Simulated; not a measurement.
Harmonic frequencies (cm⁻¹) at PBE0-D4/def2-TZVP from the program: 38, 55, 111, 195, 287, 377, 518, 540, 566, 677, 682, 766, 922, 962, 1041, 1215, 1221, 1250, 1407, 1431, 1438, 1442, 1490, 1501, 1884, 3010, 3030, 3033, 3042, 3094, 3100, 3104, 3127.

Each molecule was computed in one conformer, which needn't be the lowest.

Q: Which molecule is it?
A. `C[CH2][AlH][CH3]`
B. `C[CH2][AlH][O][SiH3]`
C. `[CH3][Al]([CH3])[NH2]`
D. `[SiH3][N]([SiH3])[AlH][Cl]`

A: A.

Wall-clock times of runs on species here: PBE0-D4/def2-TZVP vibrational analysis (4 runs), 1.8 to 3.3 min each. They ran on 2 to 4 threads of various AMD EPYC, Arm Neoverse and Intel Xeon processors, plus one NVIDIA H100 GPU for one of the runs. Shared hosts and GPUs; development build.
